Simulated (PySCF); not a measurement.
Isomers of C9H9N, one conformer each; single-point electronic energies without zero-point terms and without any empirical dispersion term.

Level: PBE0/pcSseg-1 in PySCF, non-relativistic, each on one gas-phase PBE0-D3(BJ)/def2-SVP geometry that isn't relaxed in the solvent. The solvent is an IEF-PCM continuum (Bondi radii, 1.10 Å for H, scaled by 1.2). Only the electrostatic response of the medium enters.

```tsv
isomer	relative energy, gas (kJ/mol)	dipole (D)
`C=C/C=C/c1ccccn1`	0.0	1.68
`C=C/C=C\c1ccncc1`	23.3	2.61
`C=C=C(C)c1ccncc1`	65.8	3.00
`C=C=CCc1ccccn1`	77.7	2.00
`C=C1C=CC([C@@H](C)C#N)=C1`	81.9	4.58
`N#CCC1=C[C@@H]2C=C[C@H]1C2`	122.0	4.04
`C(C)(C/C=C(\C#N)C#C)=C`	253.7	3.77
`CCCCC#CC#CC#N`	269.3	6.95
```

Q: How do the relative energies look in benzene (ε = 2.271)?

A: 
| isomer | relative energy, solvent (kJ/mol) | E(solvent) − E(gas) (kJ/mol) | dipole in solvent (D) |
| --- | --- | --- | --- |
| `C=C/C=C/c1ccccn1` | 0.0 | -10.1 | 2.03 |
| `C=C/C=C\c1ccncc1` | 22.1 | -11.3 | 3.04 |
| `C=C=C(C)c1ccncc1` | 65.0 | -10.9 | 3.46 |
| `C=C=CCc1ccccn1` | 77.4 | -10.4 | 2.33 |
| `C=C1C=CC([C@@H](C)C#N)=C1` | 76.2 | -15.9 | 5.20 |
| `N#CCC1=C[C@@H]2C=C[C@H]1C2` | 118.2 | -13.9 | 4.52 |
| `C(C)(C/C=C(\C#N)C#C)=C` | 249.8 | -14.0 | 4.31 |
| `CCCCC#CC#CC#N` | 269.0 | -10.4 | 7.99 |

The lowest stays, but the order above it changes. Conformers: `[CH2:1]=[CH:2]/[CH:3]=[CH:4]/[c:5]1[cH:6][cH:7][cH:8][cH:9][n:10]1` with C1–C2–C3–C4 180°, C3–C4–C5–C6 180°; `[CH2:1]=[CH:2]/[CH:3]=[CH:4]\[c:5]1[cH:6][cH:7][n:8][cH:9][cH:10]1` with C1–C2–C3–C4 175°, C3–C4–C5–C6 -37°; `[CH2:1]=[C:2]=[C:3]([CH3:4])[c:5]1[cH:6][cH:7][n:8][cH:9][cH:10]1` with C2–C3–C5–C6 0°; `[CH2:1]=[C:2]=[CH:3][CH2:4][c:5]1[cH:6][cH:7][cH:8][cH:9][n:10]1` with C2–C3–C4–C5 -117°, C3–C4–C5–C6 76°; `[CH2:1]=[C:2]1[CH:3]=[CH:4][C:5]([C@@H:6]([CH3:7])[C:8]#[N:9])=[CH:10]1` with C4–C5–C6–C7 -68°; `[N:1]#[C:2][CH2:3][C:4]1=[CH:5][C@@H:6]2[CH:7]=[CH:8][C@H:9]1[CH2:10]2` with C2–C3–C4–C5 -131°; `[CH:1]#[C:2]/[C:3]([C:4]#[N:5])=[CH:6]/[CH2:7][C:8](=[CH2:9])[CH3:10]` with C3–C6–C7–C8 -109°, C6–C7–C8–C9 -111°; `[CH3:1][CH2:2][CH2:3][CH2:4][C:5]#[C:6][C:7]#[C:8][C:9]#[N:10]` with C1–C2–C3–C4 180°, C2–C3–C4–C5 180°. `C=C1C=CC([C@@H](C)C#N)=C1` gains most from the continuum, while `CCCCC#CC#CC#N` has the largest gas-phase dipole. The gains span 5.8 kJ/mol, the gas-phase energies 269.3 kJ/mol.

Timing: 16 timed runs behind this (PBE0/pcSseg-1 NMR shielding; inputs of 19 atoms) took 30 s to 2 min of wall time each (median 50 s), on one thread of Intel Xeon Platinum 8259CL or Intel Xeon Platinum 8488C (where recorded). Some hosts were shared, so the times are rough.
